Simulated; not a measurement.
Molecule: H3S2 (charge +1, singlet). SMILES: [SH2+]S
Geometry: optimised at B3LYP-D3(BJ)/def2-TZVP.

B3LYP/6-31G* beside other levels, property by property. Conventions: frozen cores in correlated levels; no spin-orbit coupling; UHF or UKS for open shells; each state is the SCF solution reached for its charge and spin; dispersion terms only where a functional's name holds one; 6-31G* and kin with 6d, 5d where marked; non-relativistic. CBS(X,Y): correlation extrapolated as X^-3; Hartree-Fock from the larger set. The bracket is a focal-point correction in the basis named. Ab initio and DFT rows: single points at B3LYP-D3(BJ) geometries. Sets without +, aug- or the D of def2-TZVPD hold no diffuse functions, which anions need. Levels can end on unlike triplets.

Coupled cluster is a level with limits of its own, used here on species with T1 under 0.025 (0.045 for open shells) and stable references: RI-MP2/CBS(aug-cc-pV(T+d)Z,aug-cc-pV(Q+d)Z)+[CCSD(T)-MP2]/aug-cc-pV(T+d)Z.

```csv
property,B3LYP/6-31G*,HF/6-31G*,B3LYP/STO-3G,PBE0/def2-TZVPD,to compare with
vertical ionisation energy to the doublet (eV),16.64,15.52,15.07,16.58,16.75 coupled cluster
vertical electron affinity to the doublet (eV),5.66,4.86,1.55,5.76,5.67 coupled cluster
"vertical triplet-singlet gap, E(triplet) - E(singlet) (eV)",3.60,3.24,3.84,3.57,3.81 coupled cluster
```

As the rows show:
- vertical ionisation energy to the doublet: B3LYP/6-31G* lies 0.11 eV below coupled cluster.
- vertical electron affinity to the doublet: B3LYP/6-31G* lies 0.01 eV below coupled cluster.
- vertical triplet-singlet gap, E(triplet) - E(singlet): B3LYP/6-31G* lies 0.21 eV below coupled cluster.

The properties are those with a value to compare with, at most eight drawn at random. No case is left out for the size of its miss. Left out are saddle points of the reference geometry, anions that the best level run finds unbound, excited spin states, species near biochemistry, cases with under five habitual levels, runs that failed or whose electronic state is in doubt, and table entries that another table contradicts.
